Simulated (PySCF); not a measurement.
Computed with B3LYP-D3(BJ)/def2-TZVP // PBE-D3(BJ)/def2-SVP in PySCF 2.14.0. Isolated molecules, 0 K electronic values unless said otherwise. One relaxed conformer stands for a flexible species; it need not be the lowest. B3LYP has the VWN-RPA correlation part, as in Gaussian. 

Reference species: [W(Cl)4(CH3)2] (neutral, multiplicity 1).

```yaml
LUMO: -4.67 eV
mean_distance_from_the_central_atom_to_its_bonded_neighbours: 2.281 Å
charge on the central atom (Mulliken): 1.05 e
coordination_number: 6
```

Changed species: [W(Cl)3(CH3)3] (3 of 6 Cl replaced by CH3; the reference has 2 of 6 Cl replaced by CH3).

Problem. What does the change do to the LUMO, mean distance from the central atom to its bonded neighbours, charge on the central atom (Mulliken) and coordination number?

Solution. the LUMO goes up by 0.72 eV, to -3.95 eV; the mean distance from the central atom to its bonded neighbours falls by 0.029 Å, to 2.252 Å; the charge on the central atom (Mulliken) falls by 0.04 e, to 1.01 e; the coordination number hardly moves.
